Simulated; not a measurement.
Correlation energies from several functionals, in hartree. Species: Pb4+ [Xe] 4f14 5d10; Cl13+ [He] 2s2; As [Ar] 3d10 4s2 4p3. All-electron calculation, non-relativistic Kohn-Sham, exchange-only PBE, spin-polarised, spherical densities, point nucleus. Program: a radial shooting solver on a logarithmic mesh with Libxc functionals. Every spin shell is full or empty, so the densities are truly spherical. Functionals are evaluated on that one density, not self-consistently.

[
 {"functional": "PW92", "Pb4+": "-8.3665", "Cl13+": "-0.39516", "As": "-2.9249"},
 {"functional": "PZ", "Pb4+": "-8.3737", "Cl13+": "-0.39488", "As": "-2.9193"},
 {"functional": "Wigner", "Pb4+": "-4.2568", "Cl13+": "-0.21685", "As": "-1.6697"},
 {"functional": "Chachiyo", "Pb4+": "-8.2784", "Cl13+": "-0.39003", "As": "-2.8800"},
 {"functional": "PBE", "Pb4+": "-4.9251", "Cl13+": "-0.10837", "As": "-1.5556"},
 {"functional": "LYP", "Pb4+": "-4.3241", "Cl13+": "-0.13690", "As": "-1.5555"},
 {"functional": "P86", "Pb4+": "-5.5238", "Cl13+": "-0.18760", "As": "-1.7704"},
 {"functional": "PW91", "Pb4+": "-5.2855", "Cl13+": "-0.13470", "As": "-1.6893"},
 {"functional": "AM05", "Pb4+": "-7.8939", "Cl13+": "-0.34687", "As": "-2.6998"},
 {"functional": "OP (B88)", "Pb4+": "-4.2611", "Cl13+": "-0.15652", "As": "-1.4948"},
 {"functional": "TPSS", "Pb4+": "-4.9229", "Cl13+": "-0.11053", "As": "-1.5583"},
 {"functional": "revTPSS", "Pb4+": "-4.9596", "Cl13+": "-0.11422", "As": "-1.5834"}
]

Cost: 3 timed runs behind this took 0.05 to 0.18 s of wall time each, on one thread (processor not recorded).
